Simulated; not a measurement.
Ionisation ladder of sulfur, from S I to S XVI. Each ion is in the ground configuration listed by NIST, and IE = E(next ion) - E(this ion), with E = 0 for the bare nucleus. All-electron calculation, scalar-relativistic Kohn-Sham, r2SCAN, spin-polarised, spherical densities, finite nucleus; open shells are filled with parallel spins first; meta-GGA in the generalised Kohn-Sham scheme; Fermi nuclear charge, rms radius 3.2611 fm. Program: a radial shooting solver on a logarithmic mesh with Libxc functionals.

species  configuration  E (hartree)  IE, Delta-SCF (eV)  -e(HOMO) (eV)     HOMO  <r> HOMO (bohr)  IE, NIST (eV)       kind  error (eV)
S I       [Ne] 3s2 3p4   -399.21809               9.938          5.875  3p down             2.12         10.360       exp.      -0.422
S II      [Ne] 3s2 3p3   -398.85288              23.842         18.461    3p up             1.87         23.338       exp.      +0.504
S III     [Ne] 3s2 3p2   -397.97672              35.155         29.375    3p up             1.75          34.86  semi-emp.      +0.295
S IV      [Ne] 3s2 3p1   -396.68479              47.047         41.044    3p up             1.66          47.22  semi-emp.      -0.175
S V           [Ne] 3s2   -394.95583              71.768         66.155       3s             1.47         72.595       exp.      -0.827
S VI          [Ne] 3s1   -392.31842              87.965         82.176    3s up             1.42         88.053       exp.      -0.088
S VII             [Ne]   -389.08576              283.46         260.67       2p            0.435         280.95       exp.        +2.5
S VIII    [He] 2s2 2p5   -378.66864              330.01         306.57  2p down            0.421         328.79       exp.        +1.2
S IX      [He] 2s2 2p4   -366.54100              376.98         353.57  2p down            0.409          379.8  semi-emp.        -2.9
S X       [He] 2s2 2p3   -352.68723              451.97         424.70    2p up            0.388          447.7  semi-emp.        +4.3
S XI      [He] 2s2 2p2   -336.07758              507.31         479.52    2p up            0.378          504.6  semi-emp.        +2.8
S XII     [He] 2s2 2p1   -317.43442              562.69         535.17    2p up            0.368         564.41  semi-emp.        -1.7
S XIII        [He] 2s2   -296.75585              647.54         627.92       2s            0.413          652.0  semi-emp.        -4.4
S XIV         [He] 2s1   -272.95917              706.52         686.63    2s up            0.405         706.99     theory        -0.5
S XV              [He]   -246.99503              3226.0         3138.6       1s           0.0956         3223.8     theory        +2.2
S XVI              1s1   -128.44235              3495.1         3404.6    1s up           0.0934         3494.2     theory        +0.9

Reference values: NIST Atomic Spectra Database (exp. = measured, semi-emp. = semi-empirical, theory = theoretical value adopted there). Errors are taken from the NIST values before rounding. The ionisation energy per charge of the ion left behind rises most, in proportion, at S XV ([He]), from 50.466 to 215.07 eV. Against the entries that are not theoretical the mean signed error is -0.1 % and the largest -4.1 %. Open shells are spherical and high-spin; term and fine-structure splittings are not resolved.

Time and hardware: 16 timed runs behind this took 0.03 to 0.14 s of wall time each (median 0.08 s), on one thread (processor not recorded).
